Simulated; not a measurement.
Two isomers of CH5FOSSi: A = `OC(S)[SiH2]F`, B = `OC(F)[SiH2]S`.

Isolated molecules relaxed with PBE0-D4/def2-TZVP; ΔE leaves out vibrations. CCSD(T)/CBS is the MP2 limit (def2-TZVPP, def2-QZVPP) plus CCSD(T) − MP2 in def2-TZVPP, frozen cores. DFT in def2-TZVPP. B3LYP here is the variant with VWN-RPA as its local correlation; programs differ in this. One conformer a species, not always the lowest.

(1) Which isomer does CCSD(T)/CBS put lower? Give the gap. (Estimate.)

(2) Give E(B) − E(A) in kJ/mol with MP2/def2-TZVPP, CCSD/def2-TZVPP, CCSD(T)/def2-TZVPP, r2SCAN-D4, PBE0-D4, B2PLYP, B3LYP-D4. (Best estimate.)

Largest T1 diagnostic: 0.012.

Results:

(1) Computed: A, by 93.2 kJ/mol.

(2) The program gave: MP2/def2-TZVPP 96.9, CCSD/def2-TZVPP 90.9, CCSD(T)/def2-TZVPP 89.1, r2SCAN-D4 79.9, PBE0-D4 76.4, B2PLYP 89.1, B3LYP-D4 84.4. None reverses the order clearly.

From PBE to PBE0 (25 % exact exchange), in def2-TZVPP and without D4, E(B) − E(A) moves by +5.7 kJ/mol.

Wall times of runs on species here (10 atoms): PBE0-D4/def2-TZVPP single point (2 runs), 2.5 to 3.1 s each; CCSD(T)/def2-TZVPP single point (2 runs), 2.1 to 2.5 min each. They ran on 4 threads of Arm Neoverse V1 or Arm Neoverse V2. The hosts were shared, so the times are rough. The program was a development build.
